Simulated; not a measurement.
The numbers below are computed, except where a source is named.
A nucleus of charge 86.7 with 85 electrons, configuration [Hg] 6p5.

Level of theory: non-relativistic Kohn-Sham, r2SCAN, spin-polarised, spherical densities, point nucleus; open shells are filled with parallel spins first (spin-orbit coupling, left out, can overturn this in heavy ions); meta-GGA in the generalised Kohn-Sham scheme; relativity is left out, which matters for an element this heavy (a radial shooting solver on a logarithmic mesh with Libxc functionals).

Energy parts (hartree):
part                       energy
total                 -22295.8660
kinetic                22291.0808
electron-nucleus      -52923.1049
Hartree                 8732.5362
exchange-correlation    -396.3781

Orbitals (lengths in bohr, moments of r in powers of bohr; <r^-3> diverges for s and p1/2; r(max) is where P^2 peaks):
orbital  occ.  eigenvalue (hartree)  <r^-3>      <r>       <r^4>   r(max)
1s up       1             -3265.624       -  0.01745   4.172e-07  0.01159
1s down     1             -3265.622       -  0.01745   4.172e-07  0.01159
2s up       1             -559.6302       -  0.07320  0.00006598  0.06277
2s down     1             -559.6301       -  0.07320  0.00006598  0.06277
2p up       3             -539.9503   23350  0.06179  0.00004109  0.04864
2p down     3             -539.9495   23350  0.06179  0.00004109  0.04864
3s up       1             -137.9309       -   0.1831    0.002165   0.1703
3s down     1             -137.9306       -   0.1831    0.002165   0.1703
3p up       3             -128.4639    5221   0.1740    0.001894   0.1598
3p down     3             -128.4632    5221   0.1740    0.001894   0.1598
3d up       5             -110.8141   939.9   0.1513    0.001230   0.1251
3d down     5             -110.8134   939.9   0.1513    0.001230   0.1251
4s up       1             -33.38139       -   0.3951     0.04397   0.3745
4s down     1             -33.38024       -   0.3951     0.04397   0.3745
4p up       3             -29.09040    1301   0.3963     0.04613   0.3721
4p down     3             -29.08905    1301   0.3963     0.04612   0.3721
4d up       5             -21.14649   212.0   0.3965     0.05049   0.3615
4d down     5             -21.14500   212.0   0.3964     0.05048   0.3615
4f up       7             -10.29683   51.58   0.3927     0.06037   0.3133
4f down     7             -10.29522   51.58   0.3926     0.06035   0.3133
5s up       1              -6.96830       -   0.8463      0.9033   0.7929
5s down     1              -6.96502       -   0.8465      0.9031   0.7931
5p up       3              -5.40869   273.7   0.8926       1.155   0.8243
5p down     3              -5.40571   273.5   0.8926       1.153   0.8245
5d up       5              -2.76180   34.87    1.033       2.305   0.9103
5d down     5              -2.75731   34.93    1.031       2.278   0.9103
6s up       1              -1.26978       -    1.989       28.13    1.796
6s down     1              -1.23653       -    1.991       28.40    1.794
6p up       3              -0.87882   37.82    2.254       47.63    2.004
6p down     2              -0.84641   37.61    2.263       48.92    2.003

The highest occupied level is 6p down at -23.032 eV. The electron density at the nucleus is 4.693e+05 e/bohr^3. Spin moment in Bohr magnetons: 1. Virial ratio -V/T = 2.00021. The density falls to 0.001 e/bohr^3 at r = 4.13 bohr. Summed over all electrons, <r^2> = 62.85 bohr^2, which gives a Langevin (diamagnetic) susceptibility term of -49.8 x 10^-6 cm^3/mol.

Timing: the run behind this took 0.15 s of wall time on one thread (processor not recorded).
